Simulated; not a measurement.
Reading a saddle point

A first-order saddle point of CH7AlO2, singlet, PBE0-D4/def2-TZVP, with one imaginary mode of 1384i cm⁻¹:

```xyz
11
angstrom
Al -0.0496 0.6256 -0.0298
H 1.6920 0.4916 0.0920
O -0.5080 1.1294 -1.5834
O -0.7182 1.1630 1.4338
H 1.1886 -0.4546 0.0539
C 0.0879 -1.4489 -0.0319
H -0.9905 1.9366 -1.7458
H -0.5213 1.9906 1.8641
H 0.6853 -2.1097 0.5998
H 0.0599 -1.8371 -1.0501
H -0.9261 -1.4866 0.3975
```

Computed with an electronic-structure code (basis: def2-TZVPP and def2-QZVPP); correlated methods freeze the cores. Extrapolation: Hartree–Fock as exp(−7.88 √X), correlation as X^−2.97.

Problem. Which contacts change along the imaginary mode, and what lies on either side? (A judgement: the text doesn't fix the answer.)

Solution. By the calculation: The step is AlH₃O₂ ([OH][AlH][OH]) + CH₄ → CH₅AlO₂ ([CH3][Al]([OH])[OH]) + H₂, with the molecules in contact on both sides. Shortening one way: Al1–C6, H2–H5; lengthening the same way: Al1–H2, H5–C6.
| pair | one side (Å) | saddle (Å) | other side (Å) |
| --- | --- | --- | --- |
| Al1–C6 | 3.07 | 2.08 | 1.93 |
| H2–H5 | 3.06 | 1.07 | 0.75 |
| Al1–H2 | 1.57 | 1.75 | 2.56 |
| H5–C6 | 1.09 | 1.49 | 3.30 |

Problem. Which side is lower, and how far does the saddle lie above each? (An estimate is asked for; the value comes from the calculation.)

Solution. Computed: The side with Al1–H2, H5–C6 short is lower by 25.3 kJ/mol; the saddle lies 181.6 kJ/mol above it and 156.3 kJ/mol above the other (CCSD(T) at an estimated basis limit (MP2 extrapolated from triple and quadruple zeta, plus CCSD(T) − MP2 in triple zeta); electronic energies).

The T1 diagnostic stays at or below 0.012.

Labels in which every atom is bracketed show which atoms are joined, not bond orders.

For scale, one of the runs: CCSD(T)/def2-TZVPP, 233 basis functions, launched by `dft run in.yaml --threads 4 --pin off --events-out ev --progress --plain --max-ram 9574MiB`. Time: 74 s of wall clock on 4 CPU threads of an Arm Neoverse V1; the host was shared. Peak host memory: 4.2 GiB.
